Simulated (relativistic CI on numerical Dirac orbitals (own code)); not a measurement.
**Ions with 64 electrons, At XXII to Lr XL**

Calculated at this level of theory: Dirac-Coulomb-Breit CI, separate exchange-only KLI orbitals for each configuration, model QED, unscaled Slater integrals (own radial code, finite nucleus).

Configuration list (outside the closed core [Kr] 4d10): 4f¹⁴5s²5p², 4f¹⁰5s²5p⁶, 4f¹³5s²5p³, 4f⁹5s²5p⁶6s, 4f¹²5s²5p⁴, 4f¹⁴5s5p³, 4f¹⁴5s²5p5d. Levels of other configurations are missing.

Energies above each ion's lowest level, in eV. Levels are followed by their leading LS label, which can pass from one level to another where the coupling changes.

| Ion | 4f¹⁴5s²5p² ³P0 | 4f¹⁴5s²5p² ³P1 | 4f¹⁴5s²5p² ¹D2 | 4f¹⁴5s²5p² ³P2 | 4f¹⁴5s²5p² ¹S0 |
| --- | --- | --- | --- | --- | --- |
| At XXII | 0 | 36.013 | 38.506 | 76.575 | 81.979 |
| Rn XXIII | 0 | 39.507 | 42.064 | 83.683 | 89.207 |
| Fr XXIV | 0 | 43.241 | 45.861 | 91.27 | 96.914 |
| Ra XXV | 0 | 47.226 | 49.909 | 99.359 | 105.12 |
| Ac XXVI | 0 | 51.477 | 54.221 | 107.98 | 113.86 |
| Th XXVII | ? | ? | ? | ? | ? |
| Pa XXVIII | 0 | 60.828 | 63.691 | 126.91 | 133.04 |
| Cm XXXIII | 0 | 89.897 | 93.038 | 185.61 | 192.34 |
| Bk XXXIV | 0 | 96.829 | 100.02 | 199.59 | 206.43 |
| Cf XXXV | 0 | 104.18 | 107.42 | 214.4 | 221.36 |
| Es XXXVI | 0 | 111.97 | 115.27 | 230.09 | 237.18 |
| Fm XXXVII | 0 | 120.23 | 123.57 | 246.71 | 253.92 |
| Md XXXVIII | 0 | 128.98 | 132.37 | 264.32 | 271.64 |
| No XXXIX | 0 | 138.25 | 141.68 | 282.96 | 290.4 |
| Lr XL | 0 | 148.05 | 151.54 | 302.68 | 310.24 |

(1) Fill in the row of Th XXVII.

The lowest level keeps the configuration 4f¹⁴5s²5p² and J = 0 throughout.

Between Z = 100 and 103 the energy of 4f¹⁴5s²5p² ³P1 follows a local power law Z^7.0. For orientation: electrostatic splittings inside a shell grow about linearly with the screened charge, excitations that change n as its square, and fine structure as its fourth power; written in Z itself the exponents are larger, since the screened charge grows faster in proportion.

Results:

(1) 4f¹⁴5s²5p² ³P0 0, 4f¹⁴5s²5p² ³P1 56.005, 4f¹⁴5s²5p² ¹D2 58.808, 4f¹⁴5s²5p² ³P2 117.15, 4f¹⁴5s²5p² ¹S0 123.15 (eV).

Run times: 15 timed runs behind this took 0.57 to 0.71 s of wall time each (median 0.58 s), on one thread (processor not recorded).
